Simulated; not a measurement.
Question: Coulomb parameter of the 5d shell of the tungsten ion W3+ in the model configuration [Xe] 4f14 5d1 6p2, as a second difference U = [E(n + 0.25) + E(n - 0.25) - 2 E(n)] / (0.25)^2 with all orbitals relaxed. "Bare": the charge of the atom changes with n. "Screened": the 6p shell takes up the change at fixed total charge, which measures U(5d,5d) + U(6p,6p) - 2 U(5d,6p). Calculated with a radial shooting solver on a logarithmic mesh with Libxc functionals: Dirac Kohn-Sham, PBEsol, spin-unpolarised, spherical densities, finite nucleus; open shells are shared between the two j in proportion to 2j + 1; Fermi nuclear charge, rms radius 5.3658 fm. Estimate both.

Answer: U(bare) = 12.260 eV, U(screened by 6p) = 1.835 eV.

Run times: 5 timed runs behind this needed 0.15 to 0.18 s of wall time each (median 0.17 s), on one thread (processor not recorded).
